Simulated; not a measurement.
A set of 12 reactions (group exchange), with CCSD(T)/CBS values in kJ/mol:

```csv
reaction,ΔE
`C[AsH][AlH2]` + `C[SiH3]` → `C[AsH]C[SiH3]` + `[AlH3]`,79.6
`OB(O)[TeH]` + `FC1C=N1` → `FC1N=C1[TeH]` + `OBO`,38.9
`O=C[Se][GeH3]` + CH₄ → `C[Se][GeH3]` + `C=O`,64.8
`ClBCCl` + `C=CC(=C)CF` → `FB(Cl)CCl` + `C=CC(=C)C`,-227.5
`[BH2][SnH2][SiH3]` + `C#C` → `[BH2][SnH2][C]#C` + SiH₄,12.4
`[BH2][SnH2][SiH3]` + `C[O][AlH2]` → `[BH2][AlH][O]C` + `[SiH3][SnH3]`,28.2
`[BH2][SnH2][SiH3]` + `CBC` → `BCBC` + `[SiH3][SnH3]`,-23.3
`C=C[SiH2]O` + `[F][GeH]([F])[F]` → `C=[CH][Ge]([F])([F])[F]` + `O[SiH3]`,-1.5
`C[O][Sb]([F])[F]` + SiH₄ → `[F][Sb]([F])[SiH3]` + CH₃OH,60.2
`[SiH3]BCl` + `BSC` → `BSCB[SiH3]` + HCl,92.1
`B[SiH](C)N=C` + `BF` → `B[SiH](C)BF` + `C=N`,60.0
`N[CH2][GaH][SiH3]` + `O[SiH2]F` → `O[SiH2][GaH][SiH3]` + `NCF`,174.2
```

Program: an electronic-structure code. Geometries: PBE0-D4/def2-TZVP. ΔE: electronic, gas phase. CCSD(T)/CBS adds triple-zeta CCSD(T) − MP2 to the extrapolated MP2 energy (def2 sets, frozen cores). This one scheme is used for every species. Functionals use def2-TZVPP. B3LYP here is the variant with VWN-RPA as its local correlation; programs differ in this. Elements past krypton have def2 core potentials. For As, Ga, Ge, Sb, Se, Sn, Te outer-core shells are correlated without core-valence functions, which leaves a few kJ/mol of doubt a bond. Scalar relativity is left out up to krypton. One conformer a species, not always the lowest.

Question: Give the mean, mean absolute and largest difference (level minus CCSD(T)/CBS, kJ/mol) for: PBE-D4, r2SCAN-D4, PBE0-D4, B2PLYP, PBE, B3LYP, MP2/def2-TZVPP, SCS-MP2/def2-TZVPP, CCSD/def2-TZVPP, MP2/def2-QZVPP, SCS-MP2/def2-QZVPP, HF/CBS(def2), MP2/CBS(def2), CCSD/CBS(def2). (Best estimate.)

Answer: the program gave:
| level | mean | mean absolute | largest |
| --- | --- | --- | --- |
| PBE-D4 | -3.0 | 11.8 | -36.4 |
| r2SCAN-D4 | -0.1 | 7.2 | 20.2 |
| PBE0-D4 | -2.8 | 8.4 | -27.5 |
| B2PLYP | 0.0 | 4.2 | -8.6 |
| PBE | -2.6 | 12.8 | -37.3 |
| B3LYP | -1.0 | 6.6 | -20.0 |
| MP2/def2-TZVPP | 1.0 | 5.8 | 11.0 |
| SCS-MP2/def2-TZVPP | -0.3 | 5.5 | -14.7 |
| CCSD/def2-TZVPP | -2.2 | 2.5 | -7.6 |
| MP2/def2-QZVPP | 2.3 | 5.7 | 13.6 |
| SCS-MP2/def2-QZVPP | 0.9 | 5.5 | 12.2 |
| HF/CBS(def2) | -0.7 | 7.4 | 19.9 |
| MP2/CBS(def2) | 3.0 | 5.2 | 14.9 |
| CCSD/CBS(def2) | -0.2 | 1.3 | -5.8 |

The largest T1 diagnostic in the set is 0.015, for `C=O` (customary mark 0.02).

CCSD(T)/CBS is a level of theory with its own doubt, and the functionals carry their triple-zeta basis error, so these figures describe this set and don't rank the functionals.

Wall times of runs on species here (2 to 13 atoms): PBE-D4/def2-TZVPP single point (44 runs), 0.25 to 5.5 s each on 2 to 4 threads; PBE0-D4/def2-TZVPP single point (44 runs), 0.2 to 8.1 s each on 2 to 4 threads; CCSD(T)/def2-QZVPP single point (11 runs), 0.95 to 87 s each on 2 threads, plus one NVIDIA H100 GPU for 2 of the runs; PBE0-D4/def2-TZVP relaxation (44 runs), 0.65 s to 3.7 min each on 2 to 4 threads; PBE0-D4/def2-TZVP vibrational analysis (36 runs), 1.5 s to 4 min each on 2 to 4 threads; CCSD(T)/def2-TZVPP single point (44 runs), 0.25 s to 8.6 min each on 2 to 4 threads, plus one NVIDIA H100 GPU for 2 of the runs. They ran on various AMD EPYC, Arm Neoverse and Intel Xeon processors (where recorded). Some hosts and some GPUs were shared, so the times are rough. The program was a development build.
